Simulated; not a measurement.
Calculated with an electronic-structure code (gas phase, PBE0-D4/def2-TZVP geometries, no zero-point term in ΔE). CBS: MP2 limit from def2 TZ/QZ plus the TZ coupled-cluster correction, frozen cores. This one scheme is used for every species. One conformer a species, not always the lowest.

Consider the ligand exchange at the Al–C bond: `C[CH](C)[AlH][SH]` + `C=N` → `C=[N][AlH][SH]` + propane.

| species | CCSD(T)/CBS(def2) energy (Eh) |
| --- | --- |
| `C[CH](C)[AlH][SH]` | -759.40897 |
| `C=N` | -94.52360 |
| `C=[N][AlH][SH]` | -734.98690 |
| `CCC` | -118.98051 |

Q: Work out ΔE.

A: ΔE = (-734.98690) + (-118.98051) − (-759.40897) − (-94.52360) = -0.03484 Eh = -0.95 eV.

Largest T1 diagnostic among the species: 0.013.

From BLYP to BHLYP (50 % exact exchange), in def2-TZVPP and without D4, ΔE moves by −0.03 eV. The D4 term adds +0.07 eV with B3LYP and +0.04 eV with PBE0; it sums over pairs of atoms, weighted by their polarisabilities, and B3LYP, whose exchange is more repulsive, gets the larger term. In def2-TZVPP, CCSD(T) changes the Hartree–Fock value by +0.25 eV (the triples alone add +0.03 eV) and MP2 changes it by +0.22 eV.

B3LYP here is the variant with VWN-RPA as its local correlation; programs differ in this.

Wall times of runs on species here (5 to 14 atoms): PBE0-D4/def2-TZVPP single point (4 runs), 0.8 to 4.7 s each; PBE0-D4/def2-TZVP vibrational analysis (4 runs), 11 s to 4.6 min each. They ran on 2 to 4 threads of AMD EPYC 7B13 or Arm Neoverse V1 (where recorded). Some hosts were shared, so the times are rough. The program was a development build.
